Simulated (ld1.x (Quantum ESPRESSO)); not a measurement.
**Scattering properties, TM semilocal potential for mendelevium (Md)**

- Element: mendelevium (Md)
- Generator: ld1.x (Quantum ESPRESSO) 7.5
- Type: norm-conserving Troullier–Martins (semilocal form)
- Functional: PBE
- Relativity: scalar-relativistic
- Frozen core: [Rn]
- Valence charge: 15
- Reference configuration: 5f13 6d1 7s1 7p0
- Partial waves: 7s (bound): rc 2.70 bohr; 7p (bound, empty): rc 4.20 bohr; 6d (bound): rc 3.40 bohr; 5f (bound): rc 0.85 bohr
- Local potential: the f channel
- Core correction: a·sin(br)/r model core, default radius (core density twice the valence density)

The phase is arctan(r·u′/u) with u = r·R(r), unwrapped; energies in Ry, scanned from -2 to 5 Ry. A pole is an energy at which the radial function vanishes at the test radius. The pseudo phase is shifted by a multiple of π to meet the all-electron one at the reference energy, and phase errors are pseudo minus all-electron; the curves can meet again beyond the range given. Levels narrower than the energy grid can be missing from the lists of poles.

```tsv
channel	radius (bohr)	reference energy (Ry)	poles, all-electron	poles, pseudo	unbroken range about the reference energy with phases within 0.05 rad	phase error 1 Ry above the reference energy (rad)
s	4.55	-0.32	0.01, 2.62	0.01, 2.24, 4.58	below 0.8	-0.027
p	4.55	-0.08	-1.86, 0.78, 3.76	0.72, 2.83	-1.9 to 1.1	-0.027
d	4.55	-0.05	0.17, 2.09	0.17, 2.11	below 0.9	+0.062
f	4.55	-0.42	1.56, 4.09	1.56, 4.09	not even at the reference energy	+0.000
```

Phases in the f channel:

```tsv
E (Ry)	all-electron	pseudo
-2.00	1.427	1.427
-1.52	1.409	1.409
-1.04	1.383	1.383
-0.56	1.336	1.336
-0.08	1.262	1.262
0.40	0.955	0.955
0.88	-1.000	-1.000
1.36	-1.500	-1.500
1.84	-1.649	-1.649
2.32	-1.866	-1.866
2.80	-3.973	-3.974
3.28	-4.567	-4.567
3.76	-4.671	-4.671
4.24	-4.729	-4.729
4.72	-4.785	-4.785
```

Timing: the run behind this took 2.5 s of wall time on one thread (processor not recorded).
